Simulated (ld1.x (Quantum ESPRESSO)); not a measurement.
## PBEsol RRKJ dataset for germanium (Ge), scalar-relativistic all-electron reference.

The input file (ld1.x (Quantum ESPRESSO) 7.5):

```
&input
   title='Ge', zed=32., rel=1, dft='PBESOL', iswitch=3,
   config='[Ar] 3d10 4s2 4p1.5 4d-2',
   nld=3, rlderiv=1.75, eminld=-3.0, emaxld=5.0, deld=0.02
 /
 &inputp
   pseudotype=2, tm=.false., rho0=0.001, lloc=0,
   nlcc=.true., new_core_ps=.true., rcore=1.05,
   file_pseudopw='Ge.UPF', file_wfcaegen='ae.wfc', file_wfcncgen='nc.wfc', file_beta='beta', file_chi='chi'
 /
3
4P  2  1   1.50   0.00  1.60  1.60  0.0
4D  3  2  -2.00   0.20  1.25  1.25  0.0
4S  1  0   2.00   0.00  1.45  1.45  0.0
 &test
   configts(1)='4s2 4p1.5'
 /
```

Command:

```bash
ld1.x < Ge.in > Ge.out
```

Resulting log (shortened: banner, matrices, multipoles, cross overlaps and the repeated all-electron block are left out):

```
[... start of the log left out ...]
     normalization and overlap integrals

     s(1S/1S) =  1.000000  <r> =   0.0470  <r2> =    0.0030  r(max) =   0.0309
     s(2S/2S) =  1.000000  <r> =   0.2102  <r2> =    0.0521  r(max) =   0.1754
     s(2P/2P) =  1.000000  <r> =   0.1838  <r2> =    0.0414  r(max) =   0.1418
     s(3S/3S) =  1.000000  <r> =   0.6247  <r2> =    0.4503  r(max) =   0.5402
     s(3P/3P) =  1.000000  <r> =   0.6474  <r2> =    0.4936  r(max) =   0.5402
     s(3D/3D) =  1.000000  <r> =   0.7362  <r2> =    0.6957  r(max) =   0.5012
     s(4S/4S) =  1.000000  <r> =   2.0727  <r2> =    4.9456  r(max) =   1.7277
     s(4P/4P) =  1.000000  <r> =   2.6893  <r2> =    8.4891  r(max) =   2.1367

     ------------------------ End of All-electron run ------------------------

     --------------------- Generating NC pseudopotential ---------------------

      Generating local pot.: lloc=0, matching radius rcloc =   1.4500

      Computing core charge for nlcc:

       r > 1.06 : true rho core
      Core charge pseudized with two Bessel functions
      Integrated core pseudo-charge :  15.84

      Wfc   4P  rcut= 1.583  Estimated cut-off energy=       67.64 Ry
      This function has    0 nodes for 0 < r <    1.583

      Wfc   4D  rcut= 1.264  Estimated cut-off energy=      228.74 Ry
     l=   2 Node at 1.04787478
      This function has    1 nodes for 0 < r <    1.264

 %%%%%%%%%%%%%%%%%%%%%%%%%%%%%%%%%%%%%%%%%%%%%%%%%%%%%%%%%%%%%%%%%%%%%%%%%%%%%%
     Error in routine compute_phi (1):
     phi has nodes before r_c
 %%%%%%%%%%%%%%%%%%%%%%%%%%%%%%%%%%%%%%%%%%%%%%%%%%%%%%%%%%%%%%%%%%%%%%%%%%%%%%

     stopping ...
```

The run stopped because the RRKJ expansion in Bessel functions gave a pseudo-wave with a node inside its radius.

The run took about 0.1 s on one core of a shared server CPU.
